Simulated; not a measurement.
U II, 91 electrons, occupied as [Rn] 5f3 7s2 (the NIST ground configuration).

All-electron calculation, scalar-relativistic Kohn-Sham, LB94 model potential, spin-polarised, spherical densities, finite nucleus; open shells are filled with parallel spins first (spin-orbit coupling, left out, can overturn this in heavy ions); Fermi nuclear charge, rms radius 5.8571 fm. Program: a radial shooting solver on a logarithmic mesh with Libxc functionals.

Energy parts (hartree):
| part | energy |
|---|---|
| kinetic | 32920.7902 |
| electron-nucleus | -70824.2034 |
| Hartree | 10413.2715 |
(The LB94 potential has no energy functional, so no total or exchange-correlation energy is given.)

Orbitals (lengths in bohr, moments of r in powers of bohr; r(max) is where P^2 peaks):
[
 {"orbital": "1s down", "occ.": "1", "eigenvalue (hartree)": "-4273.398", "r(max)": "0.008123"},
 {"orbital": "1s up", "occ.": "1", "eigenvalue (hartree)": "-4273.398", "r(max)": "0.008123"},
 {"orbital": "2s down", "occ.": "1", "eigenvalue (hartree)": "-800.2460", "r(max)": "0.04827"},
 {"orbital": "2s up", "occ.": "1", "eigenvalue (hartree)": "-800.2455", "r(max)": "0.04827"},
 {"orbital": "2p down", "occ.": "3", "eigenvalue (hartree)": "-665.6019", "r(max)": "0.04123"},
 {"orbital": "2p up", "occ.": "3", "eigenvalue (hartree)": "-665.6015", "r(max)": "0.04123"},
 {"orbital": "3s up", "occ.": "1", "eigenvalue (hartree)": "-202.6792", "r(max)": "0.1366"},
 {"orbital": "3s down", "occ.": "1", "eigenvalue (hartree)": "-202.6768", "r(max)": "0.1366"},
 {"orbital": "3p up", "occ.": "3", "eigenvalue (hartree)": "-165.2898", "r(max)": "0.1394"},
 {"orbital": "3p down", "occ.": "3", "eigenvalue (hartree)": "-165.2867", "r(max)": "0.1394"},
 {"orbital": "3d up", "occ.": "5", "eigenvalue (hartree)": "-132.6834", "r(max)": "0.1139"},
 {"orbital": "3d down", "occ.": "5", "eigenvalue (hartree)": "-132.6815", "r(max)": "0.1139"},
 {"orbital": "4s up", "occ.": "1", "eigenvalue (hartree)": "-52.02230", "r(max)": "0.3046"},
 {"orbital": "4s down", "occ.": "1", "eigenvalue (hartree)": "-52.01373", "r(max)": "0.3046"},
 {"orbital": "4p up", "occ.": "3", "eigenvalue (hartree)": "-39.84892", "r(max)": "0.3256"},
 {"orbital": "4p down", "occ.": "3", "eigenvalue (hartree)": "-39.84270", "r(max)": "0.3256"},
 {"orbital": "4d up", "occ.": "5", "eigenvalue (hartree)": "-27.51774", "r(max)": "0.3289"},
 {"orbital": "4d down", "occ.": "5", "eigenvalue (hartree)": "-27.51259", "r(max)": "0.3289"},
 {"orbital": "4f up", "occ.": "7", "eigenvalue (hartree)": "-14.43831", "r(max)": "0.2854"},
 {"orbital": "4f down", "occ.": "7", "eigenvalue (hartree)": "-14.43245", "r(max)": "0.2854"},
 {"orbital": "5s down", "occ.": "1", "eigenvalue (hartree)": "-11.94177", "r(max)": "0.6309"},
 {"orbital": "5s up", "occ.": "1", "eigenvalue (hartree)": "-11.93684", "r(max)": "0.6309"},
 {"orbital": "5p up", "occ.": "3", "eigenvalue (hartree)": "-8.13803", "r(max)": "0.7025"},
 {"orbital": "5p down", "occ.": "3", "eigenvalue (hartree)": "-8.13763", "r(max)": "0.7022"},
 {"orbital": "5d up", "occ.": "5", "eigenvalue (hartree)": "-4.15371", "r(max)": "0.7967"},
 {"orbital": "5d down", "occ.": "5", "eigenvalue (hartree)": "-4.14296", "r(max)": "0.7957"},
 {"orbital": "6s up", "occ.": "1", "eigenvalue (hartree)": "-2.26162", "r(max)": "1.339"},
 {"orbital": "6s down", "occ.": "1", "eigenvalue (hartree)": "-2.21735", "r(max)": "1.336"},
 {"orbital": "6p up", "occ.": "3", "eigenvalue (hartree)": "-1.33114", "r(max)": "1.602"},
 {"orbital": "6p down", "occ.": "3", "eigenvalue (hartree)": "-1.28770", "r(max)": "1.603"},
 {"orbital": "5f up", "occ.": "3", "eigenvalue (hartree)": "-0.61771", "r(max)": "1.050"},
 {"orbital": "5f down", "occ.": "0", "eigenvalue (hartree)": "-0.58492", "r(max)": "1.042"},
 {"orbital": "7s up", "occ.": "1", "eigenvalue (hartree)": "-0.51454", "r(max)": "3.145"},
 {"orbital": "7s down", "occ.": "1", "eigenvalue (hartree)": "-0.49638", "r(max)": "3.181"}
]

The highest occupied level is 7s down at -13.507 eV. The configuration is held as typed, so some empty levels lie below it. The density falls to 0.001 e/bohr^3 at r = 4.86 bohr. Spin moment in Bohr magnetons: 3.

Timing: the run behind this needed 4.5 s on one thread (processor not recorded).
